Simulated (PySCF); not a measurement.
From one molecule to another.

First species: C₅H₄F₃O₃P.
SMILES: `O=[P@@](O)(c1ccco1)C(F)(F)F`

Second species: alpha-tetralone, C₁₀H₁₀O.
Structure used (GFN2-xTB), in Å, numbered top down from 1:
```xyz
21
C10H10O angstrom
O     -0.9753   -2.6376    0.7264
C     -0.9557   -1.4623    0.4314
C     -2.2304   -0.6692    0.2434
C     -2.0581    0.4712   -0.7506
C     -0.9527    1.4016   -0.2650
C      0.3280    0.6463   -0.0693
C      1.5538    1.2840   -0.2034
C      2.7400    0.5974   -0.0128
C      2.7198   -0.7503    0.3138
C      1.5098   -1.3986    0.4458
C      0.3082   -0.7131    0.2607
H     -3.0257   -1.3531   -0.0584
H     -2.4998   -0.2645    1.2248
H     -1.7931    0.0669   -1.7306
H     -2.9958    1.0209   -0.8550
H     -1.2496    1.8446    0.6925
H     -0.7977    2.2204   -0.9706
H      1.5778    2.3334   -0.4622
H      3.6825    1.1137   -0.1227
H      3.6444   -1.2874    0.4631
H      1.4607   -2.4474    0.6980
```

Levels: PBE0/pcSseg-1 for HOMO energy, LUMO energy and HOMO–LUMO gap. Geometries: GFN2-xTB. Each structure is a single optimised conformer of the isolated species, non-relativistic unless stated; the electronic structure was computed with PySCF and density fitting.

The conformers computed, where there is a choice (atom-mapped SMILES and torsion angles):
- `[O:1]=[P@@:2]([OH:3])([c:4]1[cH:5][cH:6][cH:7][o:8]1)[C:9]([F:10])([F:11])[F:12]`: O1–P2–C4–C5 6°, O1–P2–C9–F10 177°, H–O3–P2–O1 -2°

The conformers of `O=C1CCCc2ccccc21` aren't listed.

```tsv
property	column X	column Y
HOMO energy	-7.15 eV	-7.64 eV
LUMO energy	-1.60 eV	-1.17 eV
HOMO–LUMO gap	5.55 eV	6.47 eV
```

**Question.** Which column belongs to which species?

**Answer.** Column X is the second species and column Y the first. The first has 16 atoms and 100 electrons, the second 21 and 78.

**Question.** How does each property change from the first species to the second?

**Answer.** HOMO energy +0.49 eV; LUMO energy -0.43 eV; HOMO–LUMO gap -0.92 eV.

Cost: of two timed runs behind this (PBE0/pcSseg-1 NMR shielding; inputs of 16 to 21 atoms), the shorter took 60 s of wall time and the longer 2.4 min, on one thread (processor not recorded).
